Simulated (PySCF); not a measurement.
## Computed vibrations of Ac(OH)3

Ac(OH)3 (singlet). PySCF 2.14.0, RKS PBE, Ac Stuttgart RSC 1997 with ECP60, O def2-SVP, H def2-SVP; non-relativistic Hamiltonian with scalar-relativistic core potentials where named; density fitting; no spin-orbit coupling. Central differences of gradients.

```xyz
7

Ac    0.0000    0.0000   -0.1268
O     2.1289    0.0000    0.5374
H     2.9832    0.0000    0.9940
O    -1.0644    1.8437    0.5374
H    -1.4916    2.5836    0.9940
O    -1.0644   -1.8437    0.5374
H    -1.4916   -2.5836    0.9940
```

Run from Python with OMP_NUM_THREADS=4. Where DIIS fails, smearing, a level shift and second-order steps follow.
It took 66 s on 4 threads of Arm Neoverse V2, with other jobs on the host.

Problem. What are the harmonic wavenumbers and infrared intensities?

Solution. Modes are labelled in C3v; negative numbers are unstable modes, those under 60 cm⁻¹ near the noise; a finer grid moves soft modes by up to 10 cm⁻¹.
```tsv
cm⁻¹	km/mol	symmetry
74	6.1	a1
111	1.9	e
111	1.9	e
314	0.0	a2
369	264.2	e
369	264.2	e
417	18.8	e
417	18.8	e
443	359.4	a1
515	182.1	e
515	182.1	e
559	55.9	a1
3821	71.4	e
3821	71.4	e
3821	35.4	a1
```

Problem. Is this a minimum?

Solution. Yes. Ideal gas at 298.15 K and 1 bar: S = 359.7 J/(mol K), Cp = 110.1 J/(mol K), H − H(0 K) = 22.4 kJ/mol (rigid rotor, harmonic modes, spin degeneracy alone).
